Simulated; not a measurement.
Input (B3LYP-D3(BJ)/def2-TZVP):

Input:
```yaml
crystal:
  periodic: [false, false, false]
  atoms:
    - {symbol: Be, position_ang: [-0.00784089, -0.00877349, -0.00185585]}
    - {symbol: H, position_ang: [0.55113596, -0.78010280, 0.97248840]}
    - {symbol: H, position_ang: [-0.56648317, 0.76255363, -0.97640602]}
basis:
  gaussian:
    orbitals: def2-TZVP
hamiltonian:
  xc: b3lyp
  dispersion: d3bj
total_charge: 1
magnetization: {spin_polarized: true, initial_magnetization: 1}
relax: {f_tol: 0.002, max_steps: 150}
```

Output:

```
Functional definition: B3LYP
integrals: 0.00 GiB planned
229 factors; their error is unknown
mean field: 0.06 GiB planned
mean field evaluation 1: about -421.2984 eV, gradient 3.9e0 eV
mean field evaluation 2: about -421.4442 eV, gradient 8.0e-1 eV
mean field evaluation 4: about -421.4524 eV, gradient 5.3e-2 eV
mean field evaluation 8: about -421.4501 eV, gradient 1.3e-3 eV
mean field -421.45013188 eV, -15.4880066775 hartree, gradient 3.7e-5 eV, S^2 0.764638; 0 other end points of the search recorded, 0 dependent functions left out
the calculation of the forces begins
reference -421.45031195 eV, -15.4880132947 hartree; 3, 2 occupied and 28, 29 virtual orbitals, 229 factors
relax step   1: F+E_penalty+E_count = -421.47594210 eV  Δ(F+E_penalty+E_count) = +0.000e0 eV  max|allowed force component| = 8.986e-1 eV/Å  Δτ_max = 0.0000 Å  (25 SCF iters, accepted)
these checks for a lower state are left out or cut short: starts, cluster_reference, orbital_swaps, neighbouring_geometries, increment
integrals: 0.00 GiB planned
229 factors; their error is unknown
mean field: 0.06 GiB planned
mean field evaluation 16: about -421.5600 eV, gradient 2.2e-2 eV
mean field -421.55999715 eV, -15.4920441516 hartree, gradient 3.7e-5 eV, S^2 0.766950; 0 other end points of the search recorded, 0 dependent functions left out
the calculation of the forces begins
reference -421.56017610 eV, -15.4920507278 hartree; 3, 2 occupied and 28, 29 virtual orbitals, 229 factors
relax step   2: F+E_penalty+E_count = -421.58577722 eV  Δ(F+E_penalty+E_count) = -1.098e-1 eV  max|allowed force component| = 2.732e-1 eV/Å  Δτ_max = 0.0687 Å  (24 SCF iters, accepted)
these checks for a lower state are left out or cut short: starts, cluster_reference, orbital_swaps, neighbouring_geometries, increment
integrals: 0.00 GiB planned
229 factors; their error is unknown
mean field: 0.06 GiB planned
mean field -421.57363616 eV, -15.4925453762 hartree, gradient 4.6e-5 eV, S^2 0.768379; 0 other end points of the search recorded, 0 dependent functions left out
the calculation of the forces begins
reference -421.57381482 eV, -15.4925519415 hartree; 3, 2 occupied and 28, 29 virtual orbitals, 229 factors
relax step   3: F+E_penalty+E_count = -421.59959912 eV  Δ(F+E_penalty+E_count) = -1.382e-2 eV  max|allowed force component| = 1.797e-2 eV/Å  Δτ_max = 0.0347 Å  (25 SCF iters, accepted)
these checks for a lower state are left out or cut short: starts, cluster_reference, orbital_swaps, neighbouring_geometries, increment
integrals: 0.00 GiB planned
229 factors; their error is unknown
mean field: 0.06 GiB planned
mean field -421.57367764 eV, -15.4925469006 hartree, gradient 8.1e-5 eV, S^2 0.768495; 0 other end points of the search recorded, 0 dependent functions left out
the calculation of the forces begins
reference -421.57385628 eV, -15.4925534653 hartree; 3, 2 occupied and 28, 29 virtual orbitals, 229 factors
relax step   4: F+E_penalty+E_count = -421.59966558 eV  Δ(F+E_penalty+E_count) = -6.646e-5 eV  max|allowed force component| = 1.580e-4 eV/Å  Δτ_max = 0.0026 Å  (22 SCF iters, accepted)
these checks for a lower state are left out or cut short: starts, cluster_reference, orbital_swaps, neighbouring_geometries, increment
integrals: 0.00 GiB planned
229 factors; their error is unknown
mean field: 0.06 GiB planned
mean field evaluation 32: about -421.5771 eV, gradient 2.5e-3 eV
mean field -421.57385931 eV, -15.4925535765 hartree, gradient 5.5e-5 eV, S^2 0.768515; 0 other end points of the search recorded, 0 dependent functions left out
the calculation of the forces begins
reference -421.57403789 eV, -15.4925601392 hartree; 3, 2 occupied and 28, 29 virtual orbitals, 229 factors
relax step   5: F+E_penalty+E_count = -421.59985913 eV  Δ(F+E_penalty+E_count) = -1.935e-4 eV  max|allowed force component| = 8.280e-3 eV/Å  Δτ_max = 0.0327 Å  (24 SCF iters, accepted)
these checks for a lower state are left out or cut short: starts, cluster_reference, orbital_swaps, neighbouring_geometries, increment
integrals: 0.00 GiB planned
229 factors; their error is unknown
mean field: 0.06 GiB planned
mean field -421.57437974 eV, -15.4925727022 hartree, gradient 6.3e-5 eV, S^2 0.768534; 0 other end points of the search recorded, 0 dependent functions left out
the calculation of the forces begins
reference -421.57455819 eV, -15.4925792599 hartree; 3, 2 occupied and 28, 29 virtual orbitals, 229 factors
relax step   6: F+E_penalty+E_count = -421.60040624 eV  Δ(F+E_penalty+E_count) = -5.471e-4 eV  max|allowed force component| = 2.260e-2 eV/Å  Δτ_max = 0.0329 Å  (24 SCF iters, accepted)
these checks for a lower state are left out or cut short: starts, cluster_reference, orbital_swaps, neighbouring_geometries, increment
integrals: 0.00 GiB planned
229 factors; their error is unknown
mean field: 0.06 GiB planned
mean field -421.57708806 eV, -15.4926722309 hartree, gradient 1.1e-5 eV, S^2 0.767947; 0 other end points of the search recorded, 0 dependent functions left out
the calculation of the forces begins
reference -421.57726640 eV, -15.4926787849 hartree; 3, 2 occupied and 28, 29 virtual orbitals, 229 factors
relax step   7: F+E_penalty+E_count = -421.60308014 eV  Δ(F+E_penalty+E_count) = -2.674e-3 eV  max|allowed force component| = 4.244e-2 eV/Å  Δτ_max = 0.0679 Å  (27 SCF iters, accepted)
these checks for a lower state are left out or cut short: starts, cluster_reference, orbital_swaps, neighbouring_geometries, increment
integrals: 0.00 GiB planned
229 factors; their error is unknown
mean field: 0.06 GiB planned
mean field -421.58189662 eV, -15.4928489422 hartree, gradient 1.3e-5 eV, S^2 0.767663; 0 other end points of the search recorded, 0 dependent functions left out
the calculation of the forces begins
reference -421.58207527 eV, -15.4928555077 hartree; 3, 2 occupied and 28, 29 virtual orbitals, 229 factors
relax step   8: F+E_penalty+E_count = -421.60797147 eV  Δ(F+E_penalty+E_count) = -4.891e-3 eV  max|allowed force component| = 5.151e-2 eV/Å  Δτ_max = 0.0649 Å  (26 SCF iters, accepted)
these checks for a lower state are left out or cut short: starts, cluster_reference, orbital_swaps, neighbouring_geometries, increment
integrals: 0.00 GiB planned
229 factors; their error is unknown
mean field: 0.06 GiB planned
mean field evaluation 64: about -421.5852 eV, gradient 8.4e-5 eV
mean field -421.58521604 eV, -15.4929709289 hartree, gradient 8.4e-5 eV, S^2 0.767210; 0 other end points of the search recorded, 0 dependent functions left out
the calculation of the forces begins
reference -421.58539508 eV, -15.4929775084 hartree; 3, 2 occupied and 28, 29 virtual orbitals, 229 factors
relax step   9: F+E_penalty+E_count = -421.61130197 eV  Δ(F+E_penalty+E_count) = -3.331e-3 eV  max|allowed force component| = 7.634e-2 eV/Å  Δτ_max = 0.0341 Å  (26 SCF iters, accepted)
these checks for a lower state are left out or cut short: starts, cluster_reference, orbital_swaps, neighbouring_geometries, increment
integrals: 0.00 GiB planned
229 factors; their error is unknown
mean field: 0.06 GiB planned
mean field -421.58937020 eV, -15.4931235914 hartree, gradient 8.6e-5 eV, S^2 0.766790; 0 other end points of the search recorded, 0 dependent functions left out
the calculation of the forces begins
reference -421.58954974 eV, -15.4931301894 hartree; 3, 2 occupied and 28, 29 virtual orbitals, 229 factors
relax step  10: F+E_penalty+E_count = -421.61549556 eV  Δ(F+E_penalty+E_count) = -4.194e-3 eV  max|allowed force component| = 9.392e-2 eV/Å  Δτ_max = 0.0355 Å  (26 SCF iters, accepted)
these checks for a lower state are left out or cut short: starts, cluster_reference, orbital_swaps, neighbouring_geometries, increment
integrals: 0.00 GiB planned
229 factors; their error is unknown
mean field: 0.06 GiB planned
mean field -421.60740872 eV, -15.4937864947 hartree, gradient 5.7e-6 eV, S^2 0.765741; 0 other end points of the search recorded, 0 dependent functions left out
the calculation of the forces begins
reference -421.60759249 eV, -15.4937932482 hartree; 3, 2 occupied and 28, 29 virtual orbitals, 229 factors
relax step  11: F+E_penalty+E_count = -421.63433072 eV  Δ(F+E_penalty+E_count) = -1.884e-2 eV  max|allowed force component| = 2.985e-1 eV/Å  Δτ_max = 0.1979 Å  (27 SCF iters, accepted)
these checks for a lower state are left out or cut short: starts, cluster_reference, orbital_swaps, neighbouring_geometries, increment
integrals: 0.00 GiB planned
229 factors; their error is unknown
mean field: 0.06 GiB planned
mean field -421.61951607 eV, -15.4942314317 hartree, gradient 2.0e-5 eV, S^2 0.764194; 0 other end points of the search recorded, 0 dependent functions left out
the calculation of the forces begins
reference -421.61970082 eV, -15.4942382210 hartree; 3, 2 occupied and 28, 29 virtual orbitals, 229 factors
relax step  12: F+E_penalty+E_count = -421.64658721 eV  Δ(F+E_penalty+E_count) = -1.226e-2 eV  max|allowed force component| = 3.296e-1 eV/Å  Δτ_max = 0.0773 Å  (26 SCF iters, accepted)
these checks for a lower state are left out or cut short: starts, cluster_reference, orbital_swaps, neighbouring_geometries, increment
integrals: 0.00 GiB planned
229 factors; their error is unknown
mean field: 0.06 GiB planned
mean field -421.64723412 eV, -15.4952500513 hartree, gradient 2.2e-5 eV, S^2 0.760260; 0 other end points of the search recorded, 0 dependent functions left out
the calculation of the forces begins
reference -421.64741780 eV, -15.4952568011 hartree; 3, 2 occupied and 28, 29 virtual orbitals, 229 factors
relax step  13: F+E_penalty+E_count = -421.67426266 eV  Δ(F+E_penalty+E_count) = -2.768e-2 eV  max|allowed force component| = 2.643e-1 eV/Å  Δτ_max = 0.1584 Å  (25 SCF iters, accepted)
these checks for a lower state are left out or cut short: starts, cluster_reference, orbital_swaps, neighbouring_geometries, increment
integrals: 0.00 GiB planned
229 factors; their error is unknown
mean field: 0.06 GiB planned
mean field evaluation 96: about -421.6571 eV, gradient 1.1e-2 eV
mean field -421.65436482 eV, -15.4955120996 hartree, gradient 8.7e-5 eV, S^2 0.758480; 0 other end points of the search recorded, 0 dependent functions left out
the calculation of the forces begins
reference -421.65454761 eV, -15.4955188170 hartree; 3, 2 occupied and 28, 29 virtual orbitals, 229 factors
relax step  14: F+E_penalty+E_count = -421.68131146 eV  Δ(F+E_penalty+E_count) = -7.049e-3 eV  max|allowed force component| = 6.673e-2 eV/Å  Δτ_max = 0.0655 Å  (25 SCF iters, accepted)
these checks for a lower state are left out or cut short: starts, cluster_reference, orbital_swaps, neighbouring_geometries, increment
integrals: 0.00 GiB planned
229 factors; their error is unknown
mean field: 0.06 GiB planned
mean field -421.65455017 eV, -15.4955189111 hartree, gradient 6.0e-5 eV, S^2 0.758600; 0 other end points of the search recorded, 0 dependent functions left out
the calculation of the forces begins
reference -421.65473271 eV, -15.4955256194 hartree; 3, 2 occupied and 28, 29 virtual orbitals, 229 factors
relax step  15: F+E_penalty+E_count = -421.68145351 eV  Δ(F+E_penalty+E_count) = -1.421e-4 eV  max|allowed force component| = 3.251e-2 eV/Å  Δτ_max = 0.0116 Å  (24 SCF iters, accepted)
these checks for a lower state are left out or cut short: starts, cluster_reference, orbital_swaps, neighbouring_geometries, increment
integrals: 0.00 GiB planned
229 factors; their error is unknown
mean field: 0.06 GiB planned
mean field -421.65464226 eV, -15.4955222951 hartree, gradient 9.5e-6 eV, S^2 0.758465; 0 other end points of the search recorded, 0 dependent functions left out
the calculation of the forces begins
reference -421.65482487 eV, -15.4955290060 hartree; 3, 2 occupied and 28, 29 virtual orbitals, 229 factors
relax step  16: F+E_penalty+E_count = -421.68156239 eV  Δ(F+E_penalty+E_count) = -1.089e-4 eV  max|allowed force component| = 1.105e-3 eV/Å  Δτ_max = 0.0078 Å  (23 SCF iters, accepted)
these checks for a lower state are left out or cut short: starts, cluster_reference, orbital_swaps, neighbouring_geometries, increment
integrals: 0.00 GiB planned
229 factors; their error is unknown
mean field: 0.06 GiB planned
mean field -421.65464279 eV, -15.4955223147 hartree, gradient 5.7e-5 eV, S^2 0.758436; 0 other end points of the search recorded, 0 dependent functions left out
the calculation of the forces begins
reference -421.65482540 eV, -15.4955290256 hartree; 3, 2 occupied and 28, 29 virtual orbitals, 229 factors
relax step  17: F+E_penalty+E_count = -421.68156359 eV  Δ(F+E_penalty+E_count) = -1.202e-6 eV  max|allowed force component| = 4.286e-4 eV/Å  Δτ_max = 0.0013 Å  (20 SCF iters, accepted)
integrals: 0.00 GiB planned
229 factors; their error is unknown
mean field: 0.06 GiB planned
mean field evaluation 128: about -421.6546 eV, gradient 1.2e-3 eV
mean field -421.65464279 eV, -15.4955223147 hartree, gradient 5.7e-5 eV, S^2 0.758436; 1 other end points of the search recorded, 0 dependent functions left out
the calculation of the forces begins
reference -421.65482540 eV, -15.4955290256 hartree; 3, 2 occupied and 28, 29 virtual orbitals, 229 factors
Total energy: -421.68174620 eV, -15.4965183467 hartree
Atom 0 at    -0.570678     0.003171     0.330370 Å, force     0.000429    -0.000007    -0.000256 eV/Å
Atom 1 at     0.694896    -0.596053     0.566308 Å, force    -0.000316     0.000145    -0.000052 eV/Å
Atom 2 at    -0.147406     0.566559    -0.902452 Å, force    -0.000113    -0.000138     0.000308 eV/Å
Dipole moment:    -0.436801     0.009269     0.257833 e Å
```
